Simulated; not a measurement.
Consider the isomerisation: `C#CC(F)[SiH3]` → `F[SiH]1C=CC1`.

Isolated molecules relaxed with PBE0-D4/def2-TZVP; ΔE leaves out vibrations. CCSD(T)/CBS is the MP2 limit (def2-TZVPP, def2-QZVPP) plus CCSD(T) − MP2 in def2-TZVPP, frozen cores. Functionals use def2-TZVPP. B3LYP here is the variant with VWN-RPA as its local correlation; programs differ in this.

`C#CC(F)[SiH3]`:

```xyz
10

C    -0.070    0.551    2.306
C     0.338    0.140    1.254
C     0.757   -0.344   -0.041
F     1.909    0.316   -0.475
Si   -0.624   -0.083   -1.340
H    -0.419    0.912    3.245
H     1.001   -1.411    0.025
H    -0.950    1.360   -1.409
H    -0.134   -0.573   -2.653
H    -1.808   -0.870   -0.912
```

`F[SiH]1C=CC1`:

```xyz
10

F    -2.018    1.362    0.570
Si   -0.488    0.891    0.559
C    -0.071   -0.841    0.999
C     0.489   -0.991   -0.215
C     0.215    0.241   -1.060
H     0.266    1.968    1.248
H    -0.055   -1.556    1.811
H     1.075   -1.843   -0.562
H     1.100    0.710   -1.495
H    -0.512    0.060   -1.855
```

```
             level  ΔE (kcal/mol)  difference from CCSD(T)/CBS
            PBE-D4          -77.8                          2.2
         r2SCAN-D4          -80.3                         -0.3
           PBE0-D4          -81.7                         -1.7
          B3LYP-D4          -75.4                          4.6
           ωB97X-V          -79.8                          0.2
           ωB97M-V          -79.9                          0.1
            B2PLYP          -76.9                          3.1
               PBE          -77.6                          2.4
            r2SCAN          -80.3                         -0.3
              PBE0          -81.6                         -1.6
             B3LYP          -75.0                          5.0
     HF/def2-TZVPP          -76.1                          3.9
    MP2/def2-TZVPP          -81.0                         -1.0
SCS-MP2/def2-TZVPP          -78.0                          2.0
   CCSD/def2-TZVPP          -78.7                          1.3
CCSD(T)/def2-TZVPP          -78.5                          1.5
     HF/def2-QZVPP          -76.6                          3.4
    MP2/def2-QZVPP          -82.0                         -2.0
SCS-MP2/def2-QZVPP          -79.1                          0.9
      HF/CBS(def2)          -76.7                          3.3
     MP2/CBS(def2)          -82.5                         -2.5
    CCSD/CBS(def2)          -80.1                         -0.1
       CCSD(T)/CBS          -80.0                            0
```

Largest T1 diagnostic among the species: 0.013.

In def2-TZVPP, CCSD(T) changes the Hartree–Fock value by −2.4 kcal/mol (the triples alone add +0.2 kcal/mol) and MP2 changes it by −4.9 kcal/mol. From PBE to PBE0 (25 % exact exchange), in def2-TZVPP and without D4, ΔE moves by −4.0 kcal/mol.

CCSD(T)/CBS has its own doubt, a few kJ/mol and more with outer-core shells, so smaller differences from it don't rank the levels.

Wall times of runs on species here (10 atoms): PBE-D4/def2-TZVPP single point (2 runs), 1.9 to 2.1 s each; B3LYP-D4/def2-TZVPP single point (2 runs), 3.1 to 3.8 s each; wB97X-V/def2-TZVPP single point (2 runs), 5.5 to 6.5 s each; wB97M-V/def2-TZVPP single point (2 runs), 8.5 to 9.5 s each; PBE0-D4/def2-TZVP relaxation (2 runs), 17 to 26 s each; PBE0-D4/def2-TZVP vibrational analysis, 1.9 min. They ran on 4 threads of Arm Neoverse V1 or Arm Neoverse V2. The hosts were shared with other jobs. The program was a development build.
